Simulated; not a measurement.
All-electron atom: Np4+ in [Hg] 5f3 6p4 6f2 (not the ground configuration). Method: Dirac Kohn-Sham, B86b exchange with PBE correlation, spin-unpolarised, spherical densities, finite nucleus; open shells fill j = l - 1/2 first; Fermi nuclear charge, rms radius 5.7436 fm; computed with a radial shooting solver on a logarithmic mesh with Libxc functionals.

Radial electron density D(r) = 4 pi r^2 rho(r):

| r (bohr) | D(r) (e/bohr) |
|---|---|
| 0.001015 | 24.80 |
| 0.001398 | 37.08 |
| 0.00191 | 53.41 |
| 0.00263 | 74.82 |
| 0.003594 | 98.98 |
| 0.004949 | 123.4 |
| 0.006761 | 140.5 |
| 0.00931 | 144.8 |
| 0.01282 | 135.6 |
| 0.01752 | 127.1 |
| 0.02412 | 139.3 |
| 0.03295 | 169.2 |
| 0.04538 | 178.6 |
| 0.062 | 153.1 |
| 0.08538 | 152.8 |
| 0.1166 | 175.7 |
| 0.1606 | 134.9 |
| 0.2212 | 110.9 |
| 0.3022 | 125.8 |
| 0.4162 | 75.17 |
| 0.5686 | 42.80 |
| 0.783 | 34.15 |
| 1.07 | 18.58 |
| 1.473 | 9.187 |
| 2.012 | 3.355 |
| 2.771 | 1.041 |
| 3.817 | 0.6839 |
| 5.214 | 0.2279 |
| 7.181 | 0.01850 |
| 9.81 | 0.0002654 |

D(r) has 4 maxima, at r = 0.00866, 0.0416, 0.116, 0.286 bohr, and minima at 0.0178, 0.0733, 0.206 bohr, inside which lie 2.08, 10.93, 30.25 electrons.

Time and hardware: the run behind this needed 0.22 s on one thread (processor not recorded).
